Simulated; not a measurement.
Species: Fr14+. Configuration: [Xe] 4f14 5d5.

Method: Dirac Kohn-Sham, relativistic LDA (MacDonald-Vosko exchange, VWN5 correlation), spin-unpolarised, spherical densities, finite nucleus; open shells fill j = l - 1/2 first; Fermi nuclear charge, rms radius 5.6951 fm; computed with a radial shooting solver on a logarithmic mesh with Libxc functionals.

Energy parts (Ry):
total: -48380.5027
kinetic: 57358.1276
electron-nucleus: -122003.0056
Hartree: 16974.5505
exchange-correlation: -710.1751

Orbitals (lengths in bohr, moments of r in powers of bohr):
| orbital | occ. | eigenvalue (Ry) | <r^2> |
|---|---|---|---|
| 1s1/2 | 2 | -7393.584 | 0.0003087 |
| 2s1/2 | 2 | -1368.302 | 0.004585 |
| 2p1/2 | 2 | -1319.306 | 0.003192 |
| 2p3/2 | 4 | -1108.672 | 0.004361 |
| 3s1/2 | 2 | -351.7418 | 0.02961 |
| 3p1/2 | 2 | -329.2110 | 0.02671 |
| 3p3/2 | 4 | -281.3312 | 0.03290 |
| 3d3/2 | 4 | -244.4796 | 0.02483 |
| 3d5/2 | 6 | -234.4312 | 0.02650 |
| 4s1/2 | 2 | -98.96084 | 0.1391 |
| 4p1/2 | 2 | -88.92543 | 0.1395 |
| 4p3/2 | 4 | -76.74340 | 0.1685 |
| 4d3/2 | 4 | -60.40171 | 0.1703 |
| 4d5/2 | 6 | -58.11400 | 0.1798 |
| 4f5/2 | 6 | -36.63014 | 0.1799 |
| 4f7/2 | 8 | -36.06161 | 0.1848 |
| 5s1/2 | 2 | -33.75759 | 0.6000 |
| 5p1/2 | 2 | -29.92820 | 0.6518 |
| 5p3/2 | 4 | -27.03202 | 0.7717 |
| 5d3/2 | 4 | -21.20265 | 0.9393 |
| 5d5/2 | 1 | -20.72831 | 0.9813 |

The highest occupied level is 5d5/2 at -282.02 eV. The density falls to 0.001 e/bohr^3 at r = 2.06 bohr.

Time and hardware: the run behind this needed 0.16 s on one thread (processor not recorded).
